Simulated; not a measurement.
Starting geometry of a relaxation: F5Si2 (intended: SMILES F[Si](F)[Si](F)(F)F), every atom displaced at random, sigma 0.10 A.

```xyz
7

F      1.9928    -1.4090     0.1956
Si     1.3288    -0.2767    -0.5267
F      2.1615     1.0596     0.1693
Si    -0.7759     0.0364    -0.0313
F     -1.7278    -0.2128     1.5307
F     -1.3587     1.5770    -0.1208
F     -1.6207    -0.7746    -1.2168
```
Charge 0, spin multiplicity 2.

Calculation: PBE0/def2-TZVP, unrestricted.

After 13 energy evaluations the energy has fallen by 47.5 kcal/mol and the intended bonds are there. The end point (Cs): minimum.

Final geometry:
Distances (Å): F1–Si2 1.592, Si2–F3 1.592, Si2–Si4 2.367, Si4–F5 1.577, Si4–F6 1.577, Si4–F7 1.577; angles (°): F1–Si2–F3 107.0, F1–Si2–Si4 108.5, F3–Si2–Si4 108.5, Si2–Si4–F5 115.8, Si2–Si4–F6 108.6, Si2–Si4–F7 108.6, F5–Si4–F6 107.9, F5–Si4–F7 107.9, F6–Si4–F7 108.0.

At the end point <S²> = 0.75. Bonds are judged by distance (1.2 times the sum of covalent radii, 1.32 for bridging hydrogen, 1.5 where pieces are held stiffly; atoms across a flat four-ring of two O, N, S or halogen bridges, and doubly bridged s-block atoms, are not joined).
